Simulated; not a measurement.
Total energies of cis-Ni(CN)2(CO)2 (NiC4N2O2) from the program at PBE-D4/def2-TZVP, gas phase (1 Eh = 27.2114 eV = 2625.5 kJ/mol). The reference geometry is relaxed at PBE0-D4/def2-SVP.

```xyz
9

Ni    0.007   -0.030   -0.113
C    -1.165    0.893    0.964
N    -1.959    1.489    1.569
C     1.020   -0.253    1.407
N     1.721   -0.440    2.315
C     1.315   -0.979   -0.967
O     2.149   -1.569   -1.440
C    -1.165    0.322   -1.470
O    -1.923    0.568   -2.266
```

| state | geometry | energy (Eh) |
| --- | --- | --- |
| charge 0 singlet | reference | -1920.22089 |
| charge 1 doublet | reference | -1919.82694 |
| charge 0 triplet | relaxed at PBE0-D4/def2-SVP | -1920.16094 |
| free Ni atom (triplet) | – | -1508.03861 |
| free C atom (triplet) | – | -37.79597 |
| free N atom (quartet) | – | -54.53214 |
| free O atom (triplet) | – | -75.00967 |

**Question.** Work out the vertical ionisation energy to the doublet.

**Answer.** E(charge 1 doublet) − E(charge 0 singlet) = -1919.82694 − (-1920.22089) = 0.39395 Eh = 10.72 eV. For comparison, −ε of the highest occupied level is 7.78 eV at this level, 2.94 eV less.

**Question.** Which of the charge 0 states is lowest, and how far above it are the others?

**Answer.** The singlet. triplet: -1920.16094 − (-1920.22089) = 0.05995 Eh = 157.4 kJ/mol.

**Question.** What is the binding energy per atom against free atoms?

**Answer.** Atoms: 1 × (-1508.03861) + 4 × (-37.79597) + 2 × (-54.53214) + 2 × (-75.00967) = -1918.30611 Eh. Binding: -1918.30611 − (-1920.22089) = 1.91478 Eh = 52.10 eV, or 5.79 eV for each of 9 atoms (no zero-point energy, no counterpoise term).

At PBE-D4/def2-TZVP the gap within one spin of the charge 1 doublet nearly closes, so an electron or hole may be smeared out by delocalisation error.

Timing: 3 timed runs behind this (PBE-D4/def2-TZVP single point; inputs of 9 atoms) took 8 to 38 s of wall time each, on 4 threads of Arm Neoverse N1. Launch command: `dft run in.yaml --threads 4 --pin off --events-out ev --progress --plain --max-ram 8704MiB`. The hosts were shared, so the times are rough. The program was a development build.
